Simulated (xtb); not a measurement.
xtb input (GFN2-xTB):

```bash
xtb mol.xyz --gfn 2 --ohess tight --chrg 0 --uhf 0
```
mol.xyz:
```
8

F     -1.52578667     1.01384965     0.47335895
Si    -0.77894893    -0.35919149    -0.08045632
Si     1.54842049    -0.11780564    -0.12757878
H     -1.23415638    -1.46464444     0.87338751
H     -1.39283412    -0.65334790    -1.37463852
H      2.07962425    -1.40102223    -0.62467065
H      1.91057201     0.95974618    -1.05387536
H      2.09373889     0.19509697     1.17184421
```

Output:

```
           -------------------------------------------------
          |                Calculation Setup                |
           -------------------------------------------------

           -------------------------------------------------
          |                 G F N 2 - x T B                 |
           -------------------------------------------------

        Reference                      10.1021/acs.jctc.8b01176
      * Hamiltonian:
        H0-scaling (s, p, d)           1.850000    2.230000    2.230000
        zeta-weighting                 0.500000
      * Dispersion:
        s8                             2.700000
        a1                             0.520000
        a2                             5.000000
        s9                             5.000000
      * Repulsion:
        kExp                           1.500000    1.000000
        rExp                           1.000000
      * Coulomb:
        alpha                          2.000000
        third order                    shell-resolved
        anisotropic                    true
        a3                             3.000000
        a5                             4.000000
        cn-shift                       1.200000
        cn-exp                         4.000000
        max-rad                        5.000000

          ...................................................
          :                      SETUP                      :
          :.................................................:
          :  # basis functions                  29          :
          :  # atomic orbitals                  27          :
          :  # shells                           13          :
          :  # electrons                        20          :
          :  max. iterations                   250          :
          :  Hamiltonian                  GFN2-xTB          :
          :  restarted?                      false          :
          :  GBSA solvation                  false          :
          :  PC potential                    false          :
          :  electronic temp.          300.0000000     K    :
          :  accuracy                    1.0000000          :
          :  -> integral cutoff          0.2500000E+02      :
          :  -> integral neglect         0.1000000E-07      :
          :  -> SCF convergence          0.1000000E-05 Eh   :
          :  -> wf. convergence          0.1000000E-03 e    :
          :  Broyden damping             0.4000000          :
          :  net charge                          0          :
          :  unpaired electrons                  0          :
          ...................................................

 iter      E             dE          RMSdq      gap      omega  full diag
   1    -10.7673336 -0.107673E+02  0.563E+00    4.85       0.0  T
   2    -10.8427690 -0.754354E-01  0.271E+00    4.41       1.0  T
   3    -10.8454092 -0.264025E-02  0.168E+00    4.42       1.0  T
   4    -10.8457823 -0.373110E-03  0.104E+00    4.43       1.0  T
   5    -10.8456038  0.178513E-03  0.491E-01    4.45       1.0  T
   6    -10.8460108 -0.406931E-03  0.963E-02    4.46       1.0  T
[...]
 * 7 selected distances

     #   Z          #   Z                                           value/Å
     1   9 F        2  14 Si                                      1.6169445
     2  14 Si       3  14 Si                                      2.3025680 (max)
     2  14 Si       4   1 H                                       1.4609647
     2  14 Si       5   1 H                                       1.4608695 (min)
     3  14 Si       6   1 H                                       1.4666181
     3  14 Si       7   1 H                                       1.4664406
     3  14 Si       8   1 H                                       1.4663988

 * 3 distinct bonds (by element types)
Refinement of some symmetry elements was terminated before convergence was reached.
Some symmetry elements may remain unidentified.
Molecule has the following symmetry elements: (sigma)
It seems to be the Cs point group

   Z      Z             #   av. dist./Å        max./Å        min./Å
   1 H   14 Si          5     1.4642583     1.4666181     1.4608695
   9 F   14 Si          1     1.6169445     1.6169445     1.6169445
  14 Si  14 Si          1     2.3025680     2.3025680     2.3025680

           -------------------------------------------------
          |               Frequency Printout                |
           -------------------------------------------------
 projected vibrational frequencies (cm⁻¹)
eigval :       -0.00    -0.00     0.00     0.00     0.00     0.00
eigval :       28.39   155.14   366.88   449.42   480.19   480.92
eigval :      601.53   711.96   766.85   797.59   803.15   816.91
eigval :      829.17  2230.00  2233.21  2235.65  2261.00  2284.21
 reduced masses (amu)
   1: 23.91   2: 22.65   3: 22.18   4: 16.56   5: 23.16   6: 22.09   7:  3.75   8: 20.62
   9:  2.82  10:  9.07  11: 19.82  12:  6.27  13:  2.79  14:  3.67  15:  3.35  16: 18.20
  17:  1.81  18:  5.06  19:  3.57  20:  2.08  21:  1.95  22:  1.51  23:  2.18  24:  1.58
 IR intensities (km·mol⁻¹)
   1:  0.19   2:  0.30   3:  0.41   4:  2.03   5:  0.07   6:  0.02   7:  0.52   8:  9.63
   9: 65.65  10: 53.90  11:  2.48  12:  0.95  13: 44.12  14:606.09  15:543.15  16: 75.74
  17:144.39  18:260.41  19:  8.28  20:150.02  21:362.50  22: 98.15  23:675.53  24:204.97
 Raman intensities (Ä⁴*amu⁻¹)
   1:  0.00   2:  0.00   3:  0.00   4:  0.00   5:  0.00   6:  0.00   7:  0.00   8:  0.00
   9:  0.00  10:  0.00  11:  0.00  12:  0.00  13:  0.00  14:  0.00  15:  0.00  16:  0.00
  17:  0.00  18:  0.00  19:  0.00  20:  0.00  21:  0.00  22:  0.00  23:  0.00  24:  0.00
 output can be read by thermo (or use thermo option).
 writing <g98.out> molden fake output.
 recommended (thermochemical) frequency scaling factor: 1.0
           -------------------------------------------------
          |             Thermodynamic Functions             |
           -------------------------------------------------

cs  symmetry found (for desy threshold:  0.10E+00) used in thermo

          ...................................................
          :                      SETUP                      :
          :.................................................:
          :  # frequencies                          18      :
          :  # imaginary freq.                       0      :
          :  linear?                             false      :
          :  only rotor calc.                    false      :
          :  symmetry                               cs      :
          :  rotational number                       1      :
          :  scaling factor                  1.0000000      :
          :  rotor cutoff                   50.0000000 cm⁻¹ :
          :  imag. cutoff                  -20.0000000 cm⁻¹ :
          :.................................................:

    mode    ω/cm⁻¹     T·S(HO)/kcal·mol⁻¹    T·S(FR)/kcal·mol⁻¹   T·S(vib)
   ------------------------------------------------------------------------
       1     28.39    -1.77058 (  9.42%)    -1.22267 ( 90.58%)    -1.27428
       2    155.14    -0.77764 ( 98.93%)    -0.72084 (  1.07%)    -0.77704
   ------------------------------------------------------------------------

   temp. (K)  partition function   enthalpy   heat capacity  entropy
                                   cal/mol     cal/K/mol   cal/K/mol   J/K/mol
 298.15  VIB   30.1                 2044.321     13.555     11.959
         ROT  0.682E+05              888.752      2.981     25.101
         INT  0.206E+07             2933.074     16.536     37.059
         TR   0.695E+27             1481.254      4.968     39.043
         TOT                        4414.3274    21.5043    76.1024   318.4125

       T/K    H(0)-H(T)+PV         H(T)/Eh          T*S/Eh         G(T)/Eh
   ------------------------------------------------------------------------
    298.15    0.703468E-02    0.492541E-01    0.361587E-01    0.130954E-01
   ------------------------------------------------------------------------

         :::::::::::::::::::::::::::::::::::::::::::::::::::::
Note: The following floating-point exceptions are signalling: IEEE_UNDERFLOW_FLAG IEEE_DENORMAL
normal termination of xtb
         ::                  THERMODYNAMIC                  ::
         :::::::::::::::::::::::::::::::::::::::::::::::::::::
         :: total free energy         -10.780907802760 Eh   ::
         ::.................................................::
         :: total energy              -10.794003172200 Eh   ::
         :: zero point energy           0.042219402677 Eh   ::
         :: G(RRHO) w/o ZPVE           -0.029124033237 Eh   ::
         :: G(RRHO) contrib.            0.013095369441 Eh   ::
         :::::::::::::::::::::::::::::::::::::::::::::::::::::

optimized geometry written to: xtbopt.xyz

           -------------------------------------------------
          | TOTAL ENERGY              -10.794003172200 Eh   |
          | TOTAL ENTHALPY            -10.744749090980 Eh   |
          | TOTAL FREE ENERGY         -10.780907802760 Eh   |
          | GRADIENT NORM               0.000113717899 Eh/α |
          | HOMO-LUMO GAP               4.469816657205 eV   |
           -------------------------------------------------

------------------------------------------------------------------------
------------------------------------------------------------------------
 total:
 SCF:
 ANC optimizer:
 analytical hessian:
```
